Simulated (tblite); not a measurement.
C3H6NSSi (doublet state).
Z-matrix (Å and degrees, GFN2-xTB geometry), rows numbered from 1:
```
C 
C   1  1.3297
C   2  1.4482  1  122.62
N   3  1.2584  2  121.14  1   179.75
Si  4  1.7174  3  135.49  2   178.75
S   5  2.1161  4  106.26  3  -101.04
H   1  1.0765  2  121.97  3   180.00
H   1  1.0785  2  121.50  3     0.11
H   2  1.0805  1  121.74  3  -179.98
H   3  1.0970  2  115.56  1     0.12
H   5  1.4527  4  103.31  3   143.02
H   5  1.4611  4  117.10  3    17.12
```

Calculated harmonic vibrations of the isolated species, GFN2-xTB (tblite), most abundant isotopes, no scaling. The method is semi-empirical: single wavenumbers can be off by several per cent or more. Modes of hydrogen on silicon can be 10 to 20 % off. One conformer, not necessarily the lowest. Open shells enter through the occupations alone, without spin polarisation, and single modes of such species can be off by tens of per cent.

Harmonic wavenumbers (cm⁻¹): 42.6, 84.4, 124.0, 133.9, 248.9, 336.8, 429.2, 482.7, 514.9, 570.6, 588.5, 664.3, 767.3, 833.1, 881.9, 915.7, 951.8, 1013.6, 1159.8, 1248.1, 1313.1, 1402.9, 1650.2, 1698.2, 2254.4, 2343.2, 2847.2, 3085.9, 3097.1, 3133.6.

A = 6897, B = 883.2, C = 819.3 MHz; mass 115.999 u (most abundant isotopes); point group C1, symmetry number 1; spin multiplicity 2.

What is the zero-point energy?

Half the sum of the wavenumbers: 17409 cm⁻¹ = 208.26 kJ/mol.

What is S at 298.15 K and 1 bar for an ideal gas of classical rigid rotors and harmonic oscillators?

Translation 168.14, rotation 119.48, vibration 93.56, spin (R ln 2) 5.76: S = 386.9 J/(mol K).

And Cp and H(298.15 K) − H(0)?

Cp = 125.16 J/(mol K), of which vibrations give 91.90 (their classical limit is 30 R = 249.4); H(298.15 K) − H(0) = 24.22 kJ/mol without the zero-point energy, 14.30 from vibrations.

How do the functions run with temperature in this model?

```
 T (K)  S (J/(mol K))  Cp (J/(mol K))  H − H(0) (kJ/mol)  G − H(0) (kJ/mol)  ln q(vib)
    50          245.9            52.1               2.05             -10.24       0.49
   100          287.1            67.7               5.07             -23.64       1.51
373.15          417.1           143.7              34.32            -121.32       6.92
   500          462.8           168.9              54.22            -177.19       9.27
   750          538.3           202.9             101.02            -302.67      13.56
  1000          599.8           224.9             154.67            -445.17      17.41
```

q(vib) and H(0) count from the zero-point level.

Which modes carry the vibrational entropy at 298.15 K?

42.6 cm⁻¹: 21.48; 84.4 cm⁻¹: 15.84; 124.0 cm⁻¹: 12.71; 133.9 cm⁻¹: 12.09; 248.9 cm⁻¹: 7.27; 336.8 cm⁻¹: 5.13 J/(mol K); the other 24 give 19.04 together.

Hindered rotation and anharmonicity are outside this model. Other conformers, if any are populated, would add a mixing term that is left out. The structure is chiral; the term R ln 2 for an equal mix with its mirror image is left out.

The GFN2-xTB harmonic vibrations run behind this (12 atoms in its input) took 0.31 s of wall time on one thread of Intel Xeon 6975P-C, with a peak memory of 0.18 GiB. The host was shared with other jobs.
